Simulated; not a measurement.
The gradient vanishes at this geometry of ZnCl2 (point group D∞h).

```xyz
3

Zn     0.0000     0.0000     0.0000
Cl     1.7491     0.4348    -1.6770
Cl    -1.7491    -0.4348     1.6770
```
Charge 0, spin multiplicity 3.

Problem. Is this stationary point a minimum or a saddle point for PBE0/def2-TZVP, unrestricted? Give the evidence from the Hessian.

Solution. Saddle of order 3, 212i, 72i, 69i cm⁻¹. Harmonic wavenumbers (cm⁻¹): 212i, 72i, 69i, 181. The lowest imaginary mode moves mainly Zn1, Cl2, Cl3. Stepping along it and relaxing lowers the energy by 9.75 kcal/mol: it ends as separated ClZn + Cl (closest contact Zn1···Cl3 4.4 Å), and the point group is then C∞v (no bound minimum reached, the pieces drift apart). Another start of this set ends 18.4 kcal/mol lower than the final point (the intended structure, bonds Zn1–Cl2, Zn1–Cl3; C2v). At the final point <S²> = 2.01. The multiplicity was held at 3; other spin states were not compared, and one may lie lower. At the end point: Which piece holds the spin is not read from the run. At the end point: Distances between the pieces and their soft modes are only loosely converged.
